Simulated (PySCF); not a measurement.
Species: Ge2H10OSi2.
Bonds: Si1–O2, O2–Si3, Si3–Ge4, Ge4–Ge5. Hydrogens: H6, H7, H8 on Si1; H9, H10 on Si3; H11, H12 on Ge4; H13, H14, H15 on Ge5.

Torsions of this conformer, `[SiH3:1][O:2][SiH2:3][GeH2:4][GeH3:5]`: Si1–O2–Si3–Ge4 -14°, O2–Si3–Ge4–Ge5 62°.

The closed-shell ground state was solved at several levels (PySCF, density fitting, gas phase). Geometry: GFN2-xTB, one conformer, isolated molecule. GFN2-xTB frequencies show an imaginary mode (24i cm⁻¹), so this geometry is no minimum at that level. Relativistic effects, spin–orbit coupling among them, are left out although an element past zinc is present.

```
              level  basis functions  HOMO (eV)  LUMO (eV)  gap (eV)  dipole (D)
     PBE0/def2-SVPD              227      -7.96      -0.77      7.19        0.37
CAM-B3LYP/def2-SVPD              227      -9.18       0.19      9.37        0.40
```

**Question.** What might PBE0/pcSseg-1 (197 basis functions) give for the same quantities?

**Answer.** HOMO -8.03 eV, LUMO -0.70 eV, gap 7.33 eV, dipole 0.38 D.

**Question.** Over all these levels, which gives the widest orbital gap and which the narrowest?

**Answer.** CAM-B3LYP/def2-SVPD (range-separated hybrid) has the widest, 9.37 eV, and PBE0/def2-SVPD (global hybrid, 25 % exact exchange) the narrowest, 7.19 eV. The two share the basis. From the narrowest to the widest the HOMO moves by -1.22 eV and the LUMO by +0.96 eV.

**Question.** How far do the dipole and the HOMO energy spread over the levels?

**Answer.** The dipole runs from 0.37 to 0.40 D (mean 0.39 D) and the HOMO from -9.18 to -7.96 eV.

Wall times with 15 atoms in the input: PBE0/pcSseg-1 NMR shielding, 74 s on one thread of Arm Neoverse N1; TDDFT CAM-B3LYP/def2-SVPD, 76 s on one thread of Arm Neoverse V2; TDDFT PBE0/def2-SVPD, 91 s on one thread of Arm Neoverse N1. The times give a sense of scale, and aren't a controlled comparison. The hosts were shared with other jobs, which can slow a run.
